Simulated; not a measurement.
Reactions of `N[Si]O`.

Isolated molecules relaxed with PBE0-D4/def2-TZVP; ΔE leaves out vibrations. CCSD(T)/CBS is the MP2 limit (def2-TZVPP, def2-QZVPP) plus CCSD(T) − MP2 in def2-TZVPP, frozen cores. Small cases extrapolate CCSD(T) itself. No spin–orbit coupling; open shells (•) take unrestricted orbitals. Spin–orbit coupling would lower the free atoms: a little for O, Si. One conformer a species, not always the lowest.

Order these by ΔE at CCSD(T)/CBS, lowest first. (Estimate.)
A. `N[Si]O` + `O[SiH3]` → `O[Si]O[SiH3]` + NH₃
B. `N[Si]O` + `CC(C)(C)O` → `CC(C)(C)O[Si]O` + NH₃
C. `N[Si]O` + `CNC` → `CN(C)[Si]O` + NH₃
D. `N[Si]O` + H₂S → `N[Si]S` + H₂O
E. `N[Si]O` + NH₃ → `N[Si]N` + H₂O
F. `N[Si]O` → 3 H• + N• + O• + Si•

A (-0.63 eV), B (-0.46 eV), C (-0.09 eV), D (+0.24 eV), E (+0.34 eV), F (+22.47 eV).

Largest T1 diagnostic: 0.014, for `O[Si]O[SiH3]`.

Extrapolated directly: `N[Si]O` + NH₃ → `N[Si]N` + H₂O; `N[Si]O` → 3 H• + N• + O• + Si•; `N[Si]O` + H₂S → `N[Si]S` + H₂O.

Wall-clock times of runs on species here: PBE0-D4/def2-TZVP vibrational analysis (10 runs), 0.8 to 86 s each. They ran on 2 to 4 threads of various AMD EPYC, Arm Neoverse and Intel Xeon processors (where recorded). Some shared hosts; development build.
